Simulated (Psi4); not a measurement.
Here is a job for Psi4.
```
memory 2 GB

molecule {
1 1
  N    -0.00000000   -0.00000000   -0.56106207
  O     0.00000000    0.00000000    0.49092931
}

set basis 6-311g**

energy('ccsd(t)')
print_variables()
```

Problem. Predict the nuclear repulsion energy from CCSD(T)/6-311G** (Psi4 1.11).

Solution. 28.1694 Eh

Problem. What number of basis functions does CCSD(T)/6-311G** give?

Solution. 36

Problem. Give the coupled-cluster correlation energy (without the perturbative part) at the level CCSD(T)/6-311G**.

Solution. -0.3877 Eh

Problem. Give the total energy at the level CCSD(T)/6-311G**.

Solution. -129.351933 Ha

Problem. What MP2 correlation energy does CCSD(T)/6-311G** give?

Solution. -0.3915 Eh
